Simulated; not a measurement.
Removal energies from the thorium ion Th5+, [Hg] 6p(1/2: 2, 3/2: 3), by Delta-SCF beside the eigenvalue of the level emptied. Method: Dirac Kohn-Sham, BLYP, spin-unpolarised, spherical densities, finite nucleus; Fermi nuclear charge, rms radius of each element as measured or else 0.836 A^(1/3) + 0.57 fm; computed with a radial shooting solver on a logarithmic mesh with Libxc functionals. Sub-shells are occupied by j as written (lower j first in brackets).

| removed from | final configuration | Delta-SCF (eV) | -eigenvalue (eV) |
|---|---|---|---|
| 6p3/2 | [Hg] 6p(1/2: 2, 3/2: 2) | 70.381 | 64.319 |
| 6p1/2 | [Hg] 6p(1/2: 1, 3/2: 3) | 79.856 | 73.240 |
| 6s1/2 | [Xe] 4f14 5d10 6s1 6p(1/2: 2, 3/2: 3) | 97.596 | 90.468 |
| 5d5/2 | [Xe] 4f14 5d(3/2: 4, 5/2: 5) 6s2 6p(1/2: 2, 3/2: 3) | 144.29 | 134.15 |

Time and hardware: 5 timed runs behind this took 0.22 to 0.24 s of wall time each (median 0.24 s), on one thread (processor not recorded).
